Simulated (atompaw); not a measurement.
**Pseudopotential generation for silver: PAW (atompaw), PBE, scalar-relativistic.**

* Element: Ag
* Generator: atompaw 4.2.0.5
* Type: PAW
* Functional: PBE
* Relativity: scalar-relativistic
* Frozen core: [Kr]
* Valence charge: 11
* Reference configuration: 4d10 5s1 5p0
* Partial waves: 5s (bound): rc 2.25 bohr; 5s channel at 4.75 Ry: rc 2.25 bohr; 5p (bound, empty): rc 3.00 bohr; 5p channel at 1.7 Ry: rc 3.00 bohr; 4d (bound): rc 1.85 bohr; 4d channel at 1.1 Ry: rc 3.00 bohr
* Local potential: troulliermartins scheme with l = 3 at 1 Ry, radius 2.40 bohr
* Core correction: smooth core density matched at 2.20 bohr
* Augmentation charge: besselshape compensation charge, radius 2.35 bohr; PAW radius 3.00 bohr; waves and projectors: custom polynom vanderbiltortho

All-electron outer shells of the reference configuration (PBE, scalar-relativistic, ld1.x):

```tsv
shell	level (eV)	outermost node (bohr)	outermost maximum (bohr)
4s	-95.05	0.44	0.82
4p	-58.57	0.44	0.87
4d	-7.44	0.43	1.04
5s	-4.40	1.11	2.49
5p	-0.74	1.25	3.86
```

Question: Does this generation succeed?

Answer: No. atompaw 4.2.0.5 stopped with "atompaw: The overlap operator has at least one negative eigenvalue!": the overlap operator built from these waves and projectors is not positive definite.

The atompaw run behind this lasted 4 s of wall time on one thread (processor not recorded).
